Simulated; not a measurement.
Values are calculated unless marked as measured or tabulated.
Q: Neutral rutherfordium: order these configurations by energy. Code: a radial shooting solver on a logarithmic mesh with Libxc functionals. Model: Dirac Kohn-Sham, relativistic LDA (MacDonald-Vosko exchange, VWN5 correlation), spin-unpolarised, spherical densities, finite nucleus; Fermi nuclear charge, rms radius of each element as measured or else 0.836 A^(1/3) + 0.57 fm. Sub-shells are occupied by j as written (lower j first in brackets). [Rn] 5f14 6d(3/2: 1, 5/2: 0) 7s2 7p(1/2: 1, 3/2: 0); [Rn] 5f14 6d(3/2: 2, 5/2: 0) 7s1 7p(1/2: 1, 3/2: 0); [Rn] 5f14 6d(3/2: 2, 5/2: 0) 7s2; [Rn] 5f14 6d(3/2: 3, 5/2: 0) 7s1.

A: From the lowest, in eV above it: [Rn] 5f14 6d(3/2: 2, 5/2: 0) 7s2 0.000; [Rn] 5f14 6d(3/2: 1, 5/2: 0) 7s2 7p(1/2: 1, 3/2: 0) 1.065; [Rn] 5f14 6d(3/2: 3, 5/2: 0) 7s1 3.226; [Rn] 5f14 6d(3/2: 2, 5/2: 0) 7s1 7p(1/2: 1, 3/2: 0) 3.868.

Timing: 4 timed runs behind this took 0.49 to 7.1 s of wall time each, on one thread (processor not recorded).
